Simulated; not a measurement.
Fractional charge and spin in the 6d shell of copernicium: the spin-up occupation runs from 4 to 5 and the spin-down occupation from 4 to 5; the fullest corner is Cn, [Rn] 5f14 7s2 6d(up 5, down 5). All-electron calculation, scalar-relativistic Kohn-Sham, PBE, spin-polarised, spherical densities, finite nucleus; Fermi nuclear charge, rms radius of each element as measured or else 0.836 A^(1/3) + 0.57 fm. Program: a radial shooting solver on a logarithmic mesh with Libxc functionals. Energy (eV) above the fullest corner. The planes named below are the two flat planes that join the four corners, with an edge along up + down = one added electron.

\begin{tabular}{lrrrrr}
down \ up & 4 & 4.25 & 4.5 & 4.75 & 5 \\ \hline
4 & 37.364 & 30.222 & 23.797 & 18.076 & 13.044 \\
4.25 & 30.222 & 23.834 & 18.149 & 13.151 & 8.825 \\
4.5 & 23.797 & 18.149 & 13.187 & 8.895 & 5.257 \\
4.75 & 18.076 & 13.151 & 8.895 & 5.292 & 2.322 \\
5 & 13.044 & 8.825 & 5.257 & 2.322 & 0.000 \\
\end{tabular}

Corners above the fullest one (they belong to Cn+ and the next ion): (up 5, down 4) 13.044 eV, (up 4, down 5) 13.044 eV, (up 4, down 4) 37.364 eV. With half an added electron in each spin the energy lies 0.143 eV from the planes, and with half an added electron in spin up alone -1.407 eV. The planes are only a guide here: the flat-plane condition holds for ground states with one frontier orbital, while this shell is degenerate and averaged over m.

Timing: 15 timed runs behind this took 0.76 to 9.6 s of wall time each (median 0.78 s), on one thread (processor not recorded).
